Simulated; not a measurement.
Am XXXVII, 59 electrons, occupied as [Kr] 4d10 4f13.

Calculated with a radial shooting solver on a logarithmic mesh with Libxc functionals: scalar-relativistic Kohn-Sham, exchange-only LDA, spin-polarised, spherical densities, point nucleus; open shells are filled with parallel spins first (spin-orbit coupling, left out, can overturn this in heavy ions).

Energy parts (hartree):
| part | energy |
|---|---|
| total | -29715.4900 |
| kinetic | 35614.5609 |
| electron-nucleus | -73151.3534 |
| Hartree | 8252.0658 |
| exchange | -430.7632 |

Orbitals (lengths in bohr, moments of r in powers of bohr; r(90%) holds 90 % of the orbital's charge):
orbital  occ.  eigenvalue (hartree)  r(90%)
1s up       1             -4659.201  0.0242
1s down     1             -4659.201  0.0242
2s up       1             -917.4906  0.0853
2s down     1             -917.4874  0.0853
2p up       3             -760.7550  0.0840
2p down     3             -760.7521  0.0840
3s up       1             -265.6504   0.207
3s down     1             -265.5996   0.207
3p up       3             -222.4560   0.218
3p down     3             -222.4021   0.218
3d up       5             -187.1501   0.205
3d down     5             -187.1070   0.205
4s up       1             -98.82546   0.428
4s down     1             -98.75169   0.428
4p up       3             -84.45703   0.464
4p down     3             -84.38824   0.464
4d up       5             -70.86094   0.485
4d down     5             -70.79344   0.485
4f up       7             -56.92854   0.479
4f down     6             -56.85249   0.480
5s up       0             -49.49821   0.782
5s down     0             -49.46221   0.782
5p up       0             -43.95643   0.846
5p down     0             -43.92470   0.846

The highest occupied level is 4f down at -1547.0 eV. Summed over all electrons, <r^2> = 4.069 bohr^2, which gives a Langevin (diamagnetic) susceptibility term of -3.22 x 10^-6 cm^3/mol. The density falls to 0.001 e/bohr^3 at r = 1.04 bohr. Spin moment in Bohr magnetons: 1.

Timing: the run behind this needed 0.24 s on one thread (processor not recorded).
